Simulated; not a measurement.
Results of a calculation; reference values are marked as such.
All-electron atom: Ts+ in [Rn] 5f14 6d10 7s2 7p(1/2: 1, 3/2: 3) (not the ground configuration).

Code: a radial shooting solver on a logarithmic mesh with Libxc functionals. Model: Dirac Kohn-Sham, PBE, spin-unpolarised, spherical densities, finite nucleus; Fermi nuclear charge, rms radius 6.13 fm (estimated from 0.836 A^(1/3) + 0.57 fm).

Energy parts (hartree):
| part | energy |
|---|---|
| total | -53526.1349 |
| kinetic | 80795.0972 |
| electron-nucleus | -152229.0892 |
| Hartree | 18678.6249 |
| exchange-correlation | -770.7678 |

Orbitals (lengths in bohr, moments of r in powers of bohr):
| orbital | occ. | eigenvalue (hartree) | <r> |
|---|---|---|---|
| 1s1/2 | 2 | -7945.566 | 0.008990 |
| 2s1/2 | 2 | -1651.865 | 0.03680 |
| 2p1/2 | 2 | -1618.499 | 0.02801 |
| 2p3/2 | 4 | -1103.038 | 0.04237 |
| 3s1/2 | 2 | -447.8409 | 0.09839 |
| 3p1/2 | 2 | -429.7038 | 0.09029 |
| 3p3/2 | 4 | -304.0843 | 0.1159 |
| 3d3/2 | 4 | -273.9138 | 0.09851 |
| 3d5/2 | 6 | -253.7845 | 0.1053 |
| 4s1/2 | 2 | -131.3887 | 0.2113 |
| 4p1/2 | 2 | -122.0774 | 0.2060 |
| 4p3/2 | 4 | -85.74956 | 0.2522 |
| 4d3/2 | 4 | -70.91602 | 0.2430 |
| 4d5/2 | 6 | -65.36520 | 0.2548 |
| 4f5/2 | 6 | -45.97317 | 0.2337 |
| 4f7/2 | 8 | -44.31637 | 0.2392 |
| 5s1/2 | 2 | -36.15066 | 0.4151 |
| 5p1/2 | 2 | -31.82339 | 0.4191 |
| 5p3/2 | 4 | -21.08264 | 0.5071 |
| 5d3/2 | 4 | -14.68960 | 0.5307 |
| 5d5/2 | 6 | -13.22313 | 0.5555 |
| 5f5/2 | 6 | -5.56916 | 0.6199 |
| 5f7/2 | 8 | -5.23305 | 0.6343 |
| 6s1/2 | 2 | -7.79147 | 0.8250 |
| 6p1/2 | 2 | -6.11300 | 0.8673 |
| 6p3/2 | 4 | -3.60149 | 1.080 |
| 6d3/2 | 4 | -1.58057 | 1.304 |
| 6d5/2 | 6 | -1.34941 | 1.388 |
| 7s1/2 | 2 | -1.19251 | 1.861 |
| 7p1/2 | 1 | -0.76016 | 2.142 |
| 7p3/2 | 3 | -0.43986 | 2.874 |

The highest occupied level is 7p3/2 at -11.969 eV. Summed over all electrons, <r^2> = 84.09 bohr^2, which gives a Langevin (diamagnetic) susceptibility term of -66.6 x 10^-6 cm^3/mol. The density falls to 0.001 e/bohr^3 at r = 4.57 bohr. The electron density at the nucleus is 5.551e+07 e/bohr^3.

The run behind this needed 0.27 s of wall time on one thread (processor not recorded).
